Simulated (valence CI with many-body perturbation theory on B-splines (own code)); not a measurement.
# Hyperfine factors and g values of Mt68+

Level of theory: relativistic CI+MBPT: five valence electrons over a frozen Dirac-Fock core [Kr], a basis of 7 s, 7 p, 8 d, 6 f, 4 g, 1 h functions for each j, with the one-electron correlation potential Σ1, the two-electron term Σ2, the three-electron term Σ3, Breit, model QED; selected CI, second order for the rest, scaled by the run's own slope (own B-spline code, finite nucleus).

No measured spectrum was set against this ion. As an estimate, large intervals hold to a few tenths of a per cent, small ones and those within an open d or f shell to about a per cent. Excitations out of the core, of the other parity, are not computed and may begin above about 243 eV (a cautious bound); beyond it only levels of the ground parity were kept, without lifetimes.

A/g_I is the dipole constant over the nuclear g factor μ/I (μ in nuclear magnetons, uniformly magnetised nucleus), B/Q the quadrupole constant per barn. Both hold the static response of the core; the bare values leave it out. Large factors of s and p1/2 electrons are usually good to 5 to 10 %; those of open d and f shells near neutrality can be off by tens of per cent, and small factors of p3/2, d and f electrons come from cancelling terms and can be off by a factor of two or in sign, in half-filled shells by more. B is blank for J = 1/2, where it vanishes, and for nearly pure S terms. Energies count from the lowest level.

Levels are named by their leading jj configuration (3d3/2^4 stands for four electrons in 3d with j = 3/2), which in mixed levels can hold well under half, so a name can repeat and another be missing. Letters in brackets count levels of one name in rising energy.

| Level | E (Ry) | g | A/g_I (MHz) | A/g_I bare | B/Q (MHz/b) | B/Q bare |
| --- | --- | --- | --- | --- | --- | --- |
| (4d3/2^4 4d5/2) J=5/2 | 0.000 | 1.213 | 44100 | 47100 | 103000 | 98300 |
| (4d3/2^3 4d5/2^2) J=5/2 [a] | 9.382 | 1.309 | 21500 | 25400 | 29200 | 27400 |
| (4d3/2^3 4d5/2^2) J=7/2 [a] | 9.925 | 1.168 | 49600 | 52000 | 122000 | 117000 |
| (4d3/2^3 4d5/2^2) J=3/2 [a] | 10.025 | 1.098 | 70300 | 72300 | 92400 | 89000 |
| (4d3/2^3 4d5/2^2) J=11/2 | 10.027 | 1.085 | 69500 | 71200 | -24900 | -25600 |
| (4d3/2^3 4d5/2^2) J=9/2 | 10.296 | 1.123 | 60600 | 62600 | 117000 | 112000 |
| (4d3/2^3 4d5/2^2) J=5/2 [b] | 10.500 | 1.115 | 62900 | 64900 | -12700 | -12000 |
| (4d3/2^3 4d5/2^2) J=7/2 [b] | 10.686 | 1.049 | 77900 | 79300 | -138000 | -133000 |
| (4d3/2^3 4d5/2^2) J=1/2 | 10.764 | 1.672 | -48600 | -40800 |  |  |
| (4d3/2^3 4d5/2^2) J=3/2 [b] | 11.658 | 0.812 | 127000 | 126000 | -134000 | -129000 |
| (4d3/2^2 4d5/2^3) J=5/2 [a] | 19.234 | 1.347 | 9310 | 13300 | 2680 | 2610 |
| (4d3/2^2 4d5/2^3) J=7/2 [a] | 19.701 | 1.206 | 41600 | 44400 | -1420 | -1380 |
| (4d3/2^2 4d5/2^3) J=11/2 | 19.750 | 1.092 | 66800 | 68500 | 692 | 714 |
| (4d3/2^2 4d5/2^3) J=9/2 [a] | 19.831 | 1.140 | 56300 | 58500 | -4250 | -4120 |
| (4d3/2^2 4d5/2^3) J=13/2 | 20.033 | 1.065 | 73100 | 74500 | -6.93 | 34.3 |
| (4d3/2^2 4d5/2^3) J=1/2 [a] | 20.060 | 0.395 | 223000 | 218000 |  |  |
| (4d3/2^2 4d5/2^3) J=3/2 [a] | 20.151 | 1.152 | 54200 | 56400 | -197 | -267 |
| (4d3/2^2 4d5/2^3) J=5/2 [b] | 20.184 | 1.017 | 83500 | 84500 | -4250 | -4030 |
| (4d3/2^2 4d5/2^3) J=9/2 [b] | 20.475 | 1.098 | 65600 | 67400 | 861 | 837 |
| (4d3/2^2 4d5/2^3) J=7/2 [b] | 20.582 | 0.980 | 92000 | 92700 | -2560 | -2450 |
| (4d3/2^2 4d5/2^3) J=3/2 [b] | 20.655 | 0.865 | 117000 | 117000 | 5280 | 5210 |
| (4d3/2^2 4d5/2^3) J=5/2 [c] | 20.664 | 1.050 | 76200 | 77500 | 3000 | 2800 |
| (4d3/2^2 4d5/2^3) J=1/2 [b] | 20.984 | 1.728 | -72900 | -65200 |  |  |
| (4d3/2^2 4d5/2^3) J=7/2 [c] | 21.018 | 1.024 | 82400 | 83500 | 2220 | 2120 |
| (4d3/2^2 4d5/2^3) J=9/2 [c] | 21.443 | 1.100 | 65100 | 66900 | 12000 | 11600 |
| (4d3/2^2 4d5/2^3) J=3/2 [c] | 22.133 | 1.175 | 48900 | 51400 | -10500 | -10200 |
| (4d3/2^2 4d5/2^3) J=5/2 [d] | 22.390 | 1.172 | 49200 | 51600 | 9180 | 8920 |
| (4d3/2 4d5/2^4) J=5/2 [a] | 29.683 | 1.270 | 24200 | 27400 | -33100 | -31100 |
| (4d3/2 4d5/2^4) J=7/2 [a] | 30.177 | 1.175 | 48800 | 51300 | -127000 | -123000 |
| (4d3/2 4d5/2^4) J=11/2 | 30.281 | 1.074 | 70200 | 71700 | 24600 | 25300 |
| (4d3/2 4d5/2^4) J=3/2 [a] | 30.296 | 1.041 | 73700 | 74700 | -93900 | -90400 |
| (4d3/2 4d5/2^4) J=9/2 | 30.578 | 1.116 | 61100 | 63000 | -125000 | -120000 |
| (4d3/2 4d5/2^4) J=5/2 [b] | 30.798 | 1.108 | 62800 | 64600 | 18200 | 17400 |
| (4d3/2 4d5/2^4) J=7/2 [b] | 30.965 | 1.029 | 79600 | 80600 | 146000 | 141000 |
| (4d3/2 4d5/2^4) J=1/2 | 31.188 | 1.495 | -39100 | -34500 |  |  |
| (4d3/2 4d5/2^4) J=3/2 [b] | 32.045 | 0.838 | 126000 | 125000 | 141000 | 136000 |

Run time: the calculation behind this took 3.2 min on one thread of Intel Xeon at 2.3 GHz. The host was shared, so the time is rough.
